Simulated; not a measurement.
Problem. Name a neutral molecule of C, P, Si and H with LUMO energy (PBE0/def2-TZVPP) between -0.50 and -0.20 eV and size of the dipole moment (B3LYP/def2-TZVPP) between 0.45 and 0.75 D (PBE0-D4/def2-TZVP geometry).

Solution. `C#C[SiH2]P` (-0.39 eV, 0.55 D). Other molecules can fit too; these were computed, each in one conformer that needn't be the lowest.

B3LYP here is the variant with VWN-RPA as its local correlation; programs differ in this.

Wall time of a run on this molecule: PBE0-D4/def2-TZVP vibrational analysis, 2.7 min. It ran on 2 threads of Arm Neoverse V1. Shared host; development build.
